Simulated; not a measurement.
Values are calculated unless marked as measured or tabulated.
Ionisation ladder of plutonium, from Pu I to Pu XXII. Each ion is in the ground configuration listed by NIST, and IE = E(next ion) - E(this ion). Code: a radial shooting solver on a logarithmic mesh with Libxc functionals. Model: scalar-relativistic Kohn-Sham, PBEsol, spin-polarised, spherical densities, finite nucleus; open shells are filled with parallel spins first (spin-orbit coupling, left out, can overturn this in heavy ions); Fermi nuclear charge, rms radius 5.8948 fm.

species        configuration  IE, Delta-SCF (eV)  -e(HOMO) (eV)     HOMO  <r> HOMO (bohr)  IE, NIST (eV)       kind  error (eV)
Pu I            [Rn] 5f6 7s2               5.766          2.967    5f up             1.41          6.026       exp.      -0.260
Pu II           [Rn] 5f6 7s1              12.035          9.183    5f up             1.39           11.5  semi-emp.      +0.535
Pu III              [Rn] 5f6              22.819         16.325    5f up             1.36           21.1  semi-emp.      +1.719
Pu IV               [Rn] 5f5              36.796         29.513    5f up             1.28           35.0  semi-emp.      +1.796
Pu V                [Rn] 5f4              52.118         44.205    5f up             1.22             49     theory      +3.118
Pu VI               [Rn] 5f3              80.548         60.120    5f up             1.17             80     theory      +0.548
Pu VII          [Hg] 5f3 6p5              93.532         75.077    5f up             1.15             95     theory      -1.468
Pu VIII         [Hg] 5f3 6p4              106.61         90.566    5f up             1.13            109     theory        -2.4
Pu IX           [Hg] 5f3 6p3              125.49         106.55    5f up             1.11            124     theory        +1.5
Pu X            [Hg] 5f3 6p2              132.33         122.62    5f up             1.09            139     theory        -6.7
Pu XI           [Hg] 5f2 6p2              152.23         142.14    5f up             1.06            159     theory        -6.8
Pu XII          [Hg] 5f1 6p2              172.87         162.42    5f up             1.03            179     theory        -6.1
Pu XIII             [Hg] 6p2              191.54         183.97    6p up             1.40            200     theory        -8.5
Pu XIV              [Hg] 6p1              206.88         199.36    6p up             1.38            219     theory       -12.1
Pu XV                   [Hg]              263.00         254.42       6s             1.22            258     theory        +5.0
Pu XVI    [Xe] 4f14 5d10 6s1              282.43         273.72    6s up             1.20            278     theory        +4.4
Pu XVII       [Xe] 4f14 5d10              394.44         381.09       5d            0.795            389     theory        +5.4
Pu XVIII       [Xe] 4f14 5d9              421.87         408.37  5d down            0.786            416     theory        +5.9
Pu XIX         [Xe] 4f14 5d8              449.64         435.99  5d down            0.778            444     theory        +5.6
Pu XX          [Xe] 4f14 5d7              477.68         463.92  5d down            0.769            474     theory        +3.7
Pu XXI         [Xe] 4f14 5d6              505.94         492.10  5d down            0.762            503     theory        +2.9
Pu XXII        [Xe] 4f14 5d5              542.48         528.09    5d up            0.754            532     theory       +10.5

Reference values: NIST Atomic Spectra Database (exp. = measured, semi-emp. = semi-empirical, theory = theoretical value adopted there). The ionisation energy per charge of the ion left behind rises most, in proportion, at Pu XVII ([Xe] 4f14 5d10), from 17.652 to 23.202 eV. Against the entries that are not theoretical the mean signed error is +3.4 % and the largest +8.1 %. Open shells are spherical and high-spin; term and fine-structure splittings are not resolved. Spin-orbit splitting is averaged out at the scalar-relativistic level.

Cost: 23 timed runs behind this took 0.24 to 0.34 s of wall time each (median 0.29 s), on one thread (processor not recorded).
